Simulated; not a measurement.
C₂₂H₆₁O₂₀Sn₁₂²⁺, relaxed as a doublet with UKS PBE-D4/def2-SVP, starting from the GFN1-xTB geometry. Force threshold 0.03 eV/Å.

In the def2 sets Sn takes a core potential; there is no spin–orbit coupling. Single mean-field runs in def2-SVP are fitted with def2-universal-jkfit.

Start:

```xyz
115

Sn   -1.230   -2.822   -0.763
Sn    1.154   -2.183   -2.673
Sn   -1.854   -0.755   -3.028
Sn    3.040   -0.602   -0.759
Sn   -2.152    1.910   -1.433
Sn   -0.986   -1.457    2.215
Sn   -3.376   -0.027    0.621
Sn    1.875   -2.574    1.303
Sn    0.726    0.937   -2.230
Sn    1.035    2.325    0.641
Sn   -1.456    1.575    2.479
Sn    1.591    0.124    2.857
O    -0.256   -0.968   -1.627
O    -2.441   -1.785    0.609
O    -0.044   -3.020    0.972
O     2.185   -2.466   -0.779
O     2.308   -0.454   -2.752
O    -3.104    0.096   -1.471
O    -1.193    1.211   -3.196
O     2.847   -0.742    1.337
O     2.186    1.193   -0.636
O    -2.554    1.873    0.639
O    -0.277    2.370   -0.949
O    -2.685   -0.099    2.591
O     1.000   -1.862    3.065
O     0.042    0.465    1.439
O    -0.072   -3.963   -2.270
O    -2.780   -2.628   -2.333
O    -0.233   -1.594   -4.220
O    -0.363    3.372    1.934
O     2.471    2.011    2.223
O    -0.280    0.485    4.004
C     2.487   -3.393   -3.837
C     1.713   -4.103   -4.894
C    -3.246   -0.646   -4.657
C    -4.624   -0.819   -4.113
C     5.130   -0.486   -1.111
C     5.314    0.569   -2.157
C    -3.417    3.461   -2.133
C    -4.305    3.899   -1.011
C    -1.934   -2.790    3.646
C    -0.934   -3.789    4.086
C    -5.482   -0.195    0.863
C    -5.704   -1.209    1.939
C     3.195   -4.139    1.888
C     4.067   -4.490    0.725
C     1.666    2.385   -3.514
C     0.640    3.330   -4.026
C     1.944    4.225    0.160
C     2.238    4.968    1.419
C    -2.568    2.719    3.919
C    -1.619    3.440    4.814
C     2.833    0.189    4.607
C     4.261    0.247    4.174
H     0.336   -4.764   -1.958
H    -3.496   -2.304   -1.793
H    -0.240   -1.834   -5.144
H    -0.966    3.741    1.294
H     3.183    1.673    1.687
H    -0.380    0.511    4.951
H     3.200   -2.672   -4.203
H     2.925   -4.043   -3.096
H     2.397   -4.729   -5.473
H     0.948   -4.738   -4.454
H     1.238   -3.395   -5.568
H    -3.033    0.332   -5.060
H    -2.929   -1.434   -5.322
H    -5.341   -0.762   -4.937
H    -4.725   -1.789   -3.632
H    -4.857   -0.038   -3.392
H     5.561   -0.238   -0.154
H     5.420   -1.479   -1.421
H     6.377    0.674   -2.385
H     4.779    0.304   -3.066
H     4.939    1.524   -1.796
H    -2.740    4.225   -2.481
H    -3.943    3.004   -2.956
H    -4.960    4.699   -1.364
H    -4.918    3.071   -0.664
H    -3.714    4.267   -0.176
H    -2.275   -2.086    4.386
H    -2.737   -3.162    3.031
H    -1.444   -4.535    4.704
H    -0.486   -4.292    3.233
H    -0.150   -3.320    4.673
H    -5.815    0.800    1.114
H    -5.842   -0.493   -0.109
H    -6.776   -1.332    2.106
H    -5.284   -2.169    1.652
H    -5.240   -0.891    2.869
H     3.726   -3.706    2.722
H     2.548   -4.939    2.211
H     4.738   -5.302    1.017
H     3.467   -4.820   -0.120
H     4.664   -3.636    0.415
H     2.390    2.810   -2.836
H     2.130    1.759   -4.258
H     1.146    4.113   -4.597
H    -0.067    2.821   -4.675
H     0.094    3.796   -3.210
H     2.818    3.942   -0.405
H     1.193    4.681   -0.468
H     2.703    5.922    1.157
H     1.323    5.162    1.973
H     2.926    4.410    2.049
H    -3.178    3.362    3.305
H    -3.156    1.955    4.402
H    -2.191    4.012    5.549
H    -0.978    2.740    5.345
H    -0.994    4.128    4.250
H     2.492    1.070    5.128
H     2.550   -0.717    5.121
H     4.895    0.254    5.066
H     4.520   -0.616    3.564
H     4.452    1.156    3.607
```

Problem. Estimate the energy that the relaxation releases and the steps that it takes.

Solution. 8.64 eV, in 31 steps; 4.7 min on 11 threads of AMD EPYC 7R13 on a shared host and a whole NVIDIA H100 80GB HBM3. The force fell under the threshold at step 30, but the optimiser went on. No frequencies were taken in this run, so the end may be a saddle point.

Problem. Does the start keep its bonding and symmetry?

Solution. Bonds lost: Sn6–O26, Sn9–O13 (atoms count from 1). Metal–metal contacts that move far: Sn6–Sn12 3.09 to 3.93 Å, Sn6–Sn11 3.08 to 3.91 Å, Sn3–Sn9 3.19 to 3.91 Å, Sn2–Sn9 3.18 to 3.90 Å.

Problem. Predict the relaxed structure.

Solution. 
```xyz
115

Sn   -1.627   -3.447   -0.748
Sn    1.028   -2.418   -2.628
Sn   -1.995   -0.913   -3.005
Sn    3.028   -0.498   -0.740
Sn   -1.995    2.018   -1.373
Sn   -1.399   -2.196    2.381
Sn   -3.373   -0.211    0.617
Sn    1.664   -2.733    1.251
Sn    1.058    1.480   -2.494
Sn    1.299    2.750    0.610
Sn   -1.360    1.718    2.485
Sn    1.665    0.213    2.862
O    -0.668   -1.722   -1.555
O    -2.702   -2.204    0.677
O    -0.300   -3.410    0.977
O     2.131   -2.442   -0.769
O     1.862   -0.443   -2.540
O    -3.016    0.130   -1.408
O    -0.929    0.947   -2.881
O     2.697   -0.850    1.285
O     2.347    1.481   -0.783
O    -2.485    1.738    0.642
O    -0.039    2.679   -1.082
O    -2.188   -0.265    2.399
O     0.590   -1.647    2.737
O     0.339    1.025    1.405
O    -0.091   -4.250   -2.111
O    -2.896   -2.844   -2.445
O    -0.355   -1.747   -4.197
O    -0.245    3.526    1.953
O     2.557    2.124    2.287
O     0.024    1.043    4.051
C     2.488   -3.406   -3.899
C     1.886   -4.041   -5.147
C    -3.360   -0.448   -4.631
C    -4.817   -0.328   -4.202
C     5.116   -0.526   -1.297
C     5.385    0.356   -2.515
C    -3.311    3.528   -2.184
C    -4.727    3.407   -1.624
C    -2.074   -3.442    4.012
C    -1.013   -4.464    4.412
C    -5.465   -0.170    1.161
C    -5.742   -1.022    2.397
C     2.987   -4.242    2.056
C     4.423   -4.053    1.571
C     1.757    2.766   -4.083
C     0.749    3.869   -4.396
C     2.296    4.634    0.195
C     2.559    5.475    1.439
C    -2.816    2.692    3.768
C    -2.205    3.350    5.000
C     3.022   -0.269    4.488
C     4.494   -0.229    4.094
H     0.348   -5.108   -1.943
H    -3.858   -3.017   -2.466
H    -0.586   -2.392   -4.893
H    -0.687    4.381    1.797
H     3.522    2.266    2.290
H     0.257    1.692    4.743
H     3.226   -2.614   -4.135
H     2.980   -4.144   -3.234
H     2.666   -4.577   -5.727
H     1.098   -4.782   -4.902
H     1.449   -3.282   -5.827
H    -2.955    0.497   -5.048
H    -3.203   -1.243   -5.388
H    -5.456   -0.054   -5.067
H    -5.216   -1.282   -3.800
H    -4.959    0.444   -3.420
H     5.673   -0.202   -0.395
H     5.356   -1.594   -1.474
H     6.460    0.320   -2.785
H     4.809    0.025   -3.402
H     5.128    1.417   -2.321
H    -2.834    4.500   -1.948
H    -3.267    3.393   -3.284
H    -5.377    4.200   -2.048
H    -5.192    2.433   -1.876
H    -4.748    3.516   -0.521
H    -2.330   -2.738    4.830
H    -3.015   -3.907    3.655
H    -1.385   -5.092    5.248
H    -0.757   -5.145    3.576
H    -0.079   -3.977    4.755
H    -5.703    0.903    1.309
H    -6.015   -0.516    0.263
H    -6.820   -0.978    2.659
H    -5.486   -2.087    2.231
H    -5.172   -0.670    3.281
H     2.886   -4.161    3.158
H     2.551   -5.214    1.751
H     5.076   -4.846    1.990
H     4.499   -4.112    0.467
H     4.844   -3.078    1.889
H     2.735    3.156   -3.737
H     1.944    2.094   -4.945
H     1.131    4.516   -5.212
H    -0.224    3.456   -4.732
H     0.557    4.519   -3.519
H     3.226    4.345   -0.334
H     1.638    5.144   -0.539
H     3.071    6.422    1.170
H     1.623    5.745    1.968
H     3.201    4.948    2.172
H    -3.330    3.417    3.104
H    -3.542    1.895    4.025
H    -2.982    3.887    5.583
H    -1.753    2.604    5.685
H    -1.426    4.094    4.735
H     2.779    0.441    5.304
H     2.694   -1.276    4.816
H     5.136   -0.534    4.947
H     4.715   -0.907    3.246
H     4.821    0.790    3.802
```
Bond lengths (bridged metal pairs left out): 54 × O–Sn 2.08 to 2.21 Å; 11 × C–Sn 2.16 to 2.17 Å; 11 × C–C 1.52 to 1.53 Å; 55 × C–H 1.11 Å; 6 × H–O 0.98 Å.
